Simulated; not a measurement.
The numbers below are computed, except where a source is named.
Minus the highest occupied eigenvalue as an estimate of the ionisation energy, Au40+ to Au59+. The LB94 potential has the -1/r tail that LDA and GGA lack but no energy functional. Code: a radial shooting solver on a logarithmic mesh with Libxc functionals. Model: Dirac Kohn-Sham, LB94 model potential, spin-unpolarised, spherical densities, finite nucleus; open shells fill j = l - 1/2 first; Fermi nuclear charge, rms radius 5.4371 fm.

species      configuration   HOMO  -e(HOMO) (eV)  <r> (bohr)  IE, NIST (eV)       kind
Au40+             [Kr] 4d3  4d3/2         1904.6       0.380           1904     theory
Au41+             [Kr] 4d2  4d3/2         1965.9       0.377           1967     theory
Au42+             [Kr] 4d1  4d3/2         2027.9       0.374           2026     theory
Au43+                 [Kr]  4p3/2         2264.6       0.384           2261     theory
Au44+    [Ar] 3d10 4s2 4p5  4p3/2         2325.8       0.382           2320     theory
Au45+    [Ar] 3d10 4s2 4p4  4p3/2         2387.5       0.380           2383     theory
Au46+    [Ar] 3d10 4s2 4p3  4p3/2         2449.8       0.378           2443     theory
Au47+    [Ar] 3d10 4s2 4p2  4p1/2         2655.5       0.354           2640     theory
Au48+    [Ar] 3d10 4s2 4p1  4p1/2         2722.3       0.352           2708     theory
Au49+        [Ar] 3d10 4s2  4s1/2         2896.1       0.356           2870     theory
Au50+        [Ar] 3d10 4s1  4s1/2         2963.6       0.353           2941  semi-emp.
Au51+            [Ar] 3d10  3d5/2         4858.6       0.164           4888       exp.
Au52+             [Ar] 3d9  3d5/2         4998.7       0.163           5013     theory
Au53+             [Ar] 3d8  3d5/2         5140.4       0.162           5156     theory
Au54+             [Ar] 3d7  3d5/2         5283.5       0.161           5307     theory
Au55+             [Ar] 3d6  3d5/2         5428.1       0.159           5452     theory
Au56+             [Ar] 3d5  3d5/2         5574.1       0.158           5594     theory
Au57+             [Ar] 3d4  3d3/2         5826.2       0.153           5846     theory
Au58+             [Ar] 3d3  3d3/2         5978.8       0.152           5994     theory
Au59+             [Ar] 3d2  3d3/2         6132.9       0.151           6156     theory

Reference values: NIST Atomic Spectra Database (exp. = measured, semi-emp. = semi-empirical, theory = theoretical value adopted there). Spin polarisation and multiplet splitting are left out.

Beside tabulated values, note that spin-unpolarised runs miss the spin-polarisation part of the exchange energy of open shells.

Time and hardware: 20 timed runs behind this took 0.09 to 0.13 s of wall time each (median 0.11 s), on one thread (processor not recorded).
